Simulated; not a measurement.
The protactinium ion Pa3+, configuration [Hg] 5f(5/2: 3, 7/2: 0) 6p(1/2: 1, 3/2: 4) (not the ground configuration). All-electron calculation, Dirac Kohn-Sham, relativistic LDA (MacDonald-Vosko exchange, VWN5 correlation), spin-unpolarised, spherical densities, finite nucleus; Fermi nuclear charge, rms radius 5.6995 fm. Program: a radial shooting solver on a logarithmic mesh with Libxc functionals.

Normalised radial functions P(r) = r R(r) (large component), r in bohr:

```
   r/bohr * 5d3/2, o 5d5/2, + 6s1/2 (the largest magnitude, 1.2, reaches the edge; | marks zero, & curves that meet)
 0.001801                             & +
 0.002402                             & +
 0.003229                             &  +
 0.004342                             &  +
 0.005837                             &  +
 0.007848                             &  +
  0.01055                             & +
  0.01419                             o&
  0.01907                            +|&
  0.02564                          +  | &
   0.0342                         +   |  o*
  0.04598                         +   |     &
  0.06182                            +|        &
  0.08312                             |   +     o*
   0.1117                             |     +  &
   0.1502                             |*o+
    0.202                    *o  +    |
   0.2716              &      +       |
   0.3651                   o*        +
    0.487                             |     o *  +
   0.6547                             |         +            o*
   0.8803                       +     |                          &
    1.184         +                   |                 *o
    1.591        +                    |       *o
    2.139                 +           | *o
    2.876                         +   &
    3.867                            +&
    5.199                             &
```

5d3/2: eigenvalue -118.05 eV, 2 radial nodes at r = 0.156, 0.429 bohr, <r> = 0.894 bohr, 90 % of the charge inside 1.30 bohr. 5d5/2: eigenvalue -110.68 eV, 2 radial nodes at r = 0.161, 0.441 bohr, <r> = 0.923 bohr, 90 % of the charge inside 1.35 bohr. 6s1/2: eigenvalue -67.043 eV, 5 radial nodes at r = 0.0158, 0.0648, 0.166, 0.367, 0.801 bohr, <r> = 1.51 bohr, 90 % of the charge inside 2.15 bohr.

The run behind this needed 0.25 s of wall time on one thread (processor not recorded).
